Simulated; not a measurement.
Values are calculated unless marked as measured or tabulated.
Charge is removed step by step from the 4f7/2 level of neutral meitnerium, starting from [Xe] 4f(5/2: 6, 7/2: 8) 5d10 5f14 6s2 6p6 6d7 7s2. Level of theory: Dirac Kohn-Sham, PBE, spin-unpolarised, spherical densities, point nucleus; open shells fill j = l - 1/2 first (a radial shooting solver on a logarithmic mesh with Libxc functionals).

\begin{tabular}{lrrr}
removed (e) & E - E(0) (eV) & eigenvalue (eV) & E minus straight line (eV) \\ \hline
0 & 0.000 & -849.27 & 0.000 \\
0.1 & 85.145 & -853.63 & -2.007 \\
0.2 & 170.73 & -858.02 & -3.576 \\
0.3 & 256.75 & -862.45 & -4.704 \\
0.4 & 343.22 & -866.91 & -5.388 \\
0.5 & 430.13 & -871.39 & -5.625 \\
0.6 & 517.50 & -875.91 & -5.412 \\
0.7 & 605.32 & -880.45 & -4.746 \\
0.8 & 693.59 & -885.03 & -3.623 \\
0.9 & 782.32 & -889.63 & -2.042 \\
1 & 871.52 & -894.26 & 0.000 \\
\end{tabular}

Removing the whole electron costs 871.52 eV by Delta-SCF, against 849.27 eV from minus the eigenvalue at the starting occupation. Slater's transition state (half an electron removed) gives 871.39 eV. Integrating minus the eigenvalue over the occupation (Janak's theorem) gives 871.52 eV. The mean slope of the eigenvalue, de/dn, is 45.0 eV per electron.

Timing: 11 timed runs behind this needed 0.25 to 0.31 s of wall time each (median 0.27 s), on one thread (processor not recorded).
